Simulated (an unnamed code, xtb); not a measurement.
Ranking isomers of C3H6SeSi

4 gas-phase structures of C3H6SeSi, from a drawn sample of its isomers (lower ones may exist). Each was relaxed with GFN2-xTB; where two conformers were screened, the lower at r2SCAN-D4/def2-SVP//GFN2-xTB is listed:

A. `C1=C[Se]C[SiH2]1`, a singlet
B. `CC#C[SiH2][SeH]`, a singlet
C. `C#C[SiH2][Se]C`, a singlet
D. `C=C1C[SiH2][Se]1`, a singlet

Task: Which do you expect lowest at r2SCAN-D4/def2-SVP//GFN2-xTB, and how would the others follow?

Result: Calculated order at r2SCAN-D4/def2-SVP//GFN2-xTB: D (0.0), A (1.5), B (10.1), C (21.1) kcal/mol.

Energies above the lowest of each column, in kcal/mol; the last columns are at r2SCAN-D4/def2-SVP geometries and were run for some of them only (a dash: not run or not comparable):

```json
{"structure": "D", "GFN2-xTB": "0.0", "HF/STO-3G": "4.6", "r2SCAN-D4/def2-SVP//GFN2-xTB": "0.0", "r2SCAN-D4/def2-SVP": "0.0", "CCSD(T)/def2-SVP + ΔMP2/def2-TZVPP": "0.0"}
{"structure": "A", "GFN2-xTB": "15.6", "HF/STO-3G": "0.0", "r2SCAN-D4/def2-SVP//GFN2-xTB": "1.5", "r2SCAN-D4/def2-SVP": "1.7", "CCSD(T)/def2-SVP + ΔMP2/def2-TZVPP": "0.6"}
{"structure": "B", "GFN2-xTB": "10.7", "HF/STO-3G": "21.0", "r2SCAN-D4/def2-SVP//GFN2-xTB": "10.1", "r2SCAN-D4/def2-SVP": "9.4", "CCSD(T)/def2-SVP + ΔMP2/def2-TZVPP": "7.0"}
{"structure": "C", "GFN2-xTB": "23.7", "HF/STO-3G": "25.7", "r2SCAN-D4/def2-SVP//GFN2-xTB": "21.1", "r2SCAN-D4/def2-SVP": "–", "CCSD(T)/def2-SVP + ΔMP2/def2-TZVPP": "–"}
```

CCSD(T)/def2-SVP + ΔMP2/def2-TZVPP has A and D within 1 kcal/mol of each other at the bottom, and every level picks one of them. Flexible structures stand in one conformer each, not always the lowest. Frequencies (GFN2-xTB) were run for A, B, D alone. The ΔMP2 step shifts differences by up to 4.5 kcal/mol, which makes them less sure. ΔMP2 is the change of the MP2 energy from the smaller to the larger basis.

Over these structures GFN2-xTB departs from r2SCAN-D4/def2-SVP//GFN2-xTB by 4.9 kcal/mol on average once a common shift is removed. The r2SCAN-D4/def2-SVP//GFN2-xTB energy: about 2.6 s on a shared host (unnamed code, xtb 6.7.1).

Hardware used for the timed run behind this: 2 threads of Intel Xeon at 2.7 GHz. The machine was shared with other jobs. The unnamed code was a development build.
